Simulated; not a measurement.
Reactions of C3H5FSn (`C#C[CH](F)[SnH3]`).

Program: an electronic-structure code. Geometries: PBE0-D4/def2-TZVP. ΔE: electronic, gas phase. CCSD(T)/CBS is the MP2 limit (def2-TZVPP, def2-QZVPP) plus CCSD(T) − MP2 in def2-TZVPP, frozen cores. DFT in def2-TZVPP. def2 core potentials past Kr. For Se, Sn outer-core shells are correlated without core-valence functions, which leaves a few kJ/mol of doubt a bond. Scalar relativity is left out up to krypton. Each species was taken in one conformer, which may not be the lowest.

| reaction | B2PLYP (kcal/mol) | CCSD(T)/CBS(def2) (kcal/mol) |
| --- | --- | --- |
| `C#C[CH](F)[SnH3]` + `O[SiH2]F` → `C#CO[SiH2]F` + `F[CH2][SnH3]` | 20.3 | 21.8 |
| `C#C[CH](F)[SnH3]` + `CC(Cl)CCl` → `C[CH](Cl)[SnH3]` + `C#CC(F)CCl` | 1.5 | 0.7 |
| `C#C[CH](F)[SnH3]` + `CBCF` → `FC[BH][SnH3]` + `C#CC(C)F` | 2.4 | 1.2 |
| `C#C[CH](F)[SnH3]` + `C[SiH](C)C` → `C[SiH](C)[SnH3]` + `C#CC(C)F` | -6.5 | -7.3 |
| `C#C[CH](F)[SnH3]` + `C[SeH]` → `C#C[Se]C` + `F[CH2][SnH3]` | 2.6 | 2.7 |

Largest T1 diagnostic: 0.013, for `C#C[CH](F)[SnH3]`.

Wall-clock times of runs on species here: PBE0-D4/def2-TZVP vibrational analysis (9 runs), 38 s to 4.3 min each. They ran on 2 to 4 threads of various Arm Neoverse and Intel Xeon processors (where recorded). Some shared hosts; development build.
